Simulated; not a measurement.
Reactions of `CC([SiH3])=[Se]`.

Computed with an electronic-structure code on PBE0-D4/def2-TZVP structures; ΔE is electronic, products minus reactants. CCSD(T)/CBS adds triple-zeta CCSD(T) − MP2 to the extrapolated MP2 energy (def2 sets, frozen cores). This one scheme is used for every species, atoms too. For atomizations the MP2-based limit and the directly extrapolated one differ by several kJ/mol either way, and by 10 to 25 for some Ge, Se and Sn compounds, so smaller differences from it don't rank the levels. Functionals use def2-TZVPP. Open shells (•) are unrestricted, without spin–orbit coupling. Spin–orbit coupling would lower the free atoms: a little for C, Si; clearly for Se. Elements past krypton have def2 core potentials. For In, Se outer-core shells are correlated without core-valence functions, so the limit isn't a true one: a few kJ/mol of doubt a bond, and 10 to 20 or more in all where bonds break to atoms. Scalar relativity is left out up to krypton. Each species was taken in one conformer, which may not be the lowest. Close contacts that the SMILES don't draw, and that count in the energies: Se···Si 2.70 Å in `C1[SiH2]C[Se]1`.

```csv
reaction,CCSD(T)/CBS(def2) (eV)
`CC([SiH3])=[Se]` + H₂ → `[SiH3]C=[Se]` + CH₄,-0.49
`CC([SiH3])=[Se]` → `C1[SiH2]C[Se]1`,-0.70
`CC([SiH3])=[Se]` + `C[O][In]([OH])[OH]` → `C[O][In]([OH])[O][SiH3]` + `CC=[Se]`,-1.08
`CC([SiH3])=[Se]` + `BNBNC` → `BNBN[SiH3]` + `CC(C)=[Se]`,?
`CC([SiH3])=[Se]` + `OBOCF` → `FCOBO[SiH3]` + `CC=[Se]`,-0.91
`CC([SiH3])=[Se]` + H₂S → `[SiH3]C(S)=[Se]` + CH₄,-0.26
`CC([SiH3])=[Se]` → `[SiH3]C=[Se]` + `[CH2]` (triplet),?
`CC([SiH3])=[Se]` → `C[SiH]1C[Se]1`,-1.42
`CC([SiH3])=[Se]` → 2 C• + 6 H• + Se• + Si•,35.49
`CC([SiH3])=[Se]` → `C=C([SiH3])[SeH]`,?
```

(1) Fill in the missing values. (An estimate is asked.)

Largest T1 diagnostic: 0.017, for `C[O][In]([OH])[OH]`.

Answers

(1) The program gave: `CC([SiH3])=[Se]` + `BNBNC` → `BNBN[SiH3]` + `CC(C)=[Se]`: -1.07 eV; `CC([SiH3])=[Se]` → `[SiH3]C=[Se]` + `[CH2]` (triplet): +4.72 eV; `CC([SiH3])=[Se]` → `C=C([SiH3])[SeH]`: +0.03 eV.

Wall times of runs on species here (2 to 13 atoms): PBE0-D4/def2-TZVPP single point (18 runs), 0.05 to 12 s each on 2 to 4 threads; PBE0-D4/def2-TZVP relaxation (18 runs), 0.15 to 72 s each on 2 to 4 threads, plus one NVIDIA H100 GPU for 2 of the runs; CCSD(T)/def2-TZVPP single point (18 runs), 0.1 s to 5.8 min each on 2 to 4 threads, plus one NVIDIA H100 GPU for 2 of the runs; PBE0-D4/def2-TZVP vibrational analysis (11 runs), 0.15 s to 5 min each on 2 to 4 threads. They ran on various AMD EPYC, Arm Neoverse and Intel Xeon processors (where recorded). Some hosts and some GPUs were shared with other jobs. The program was a development build.
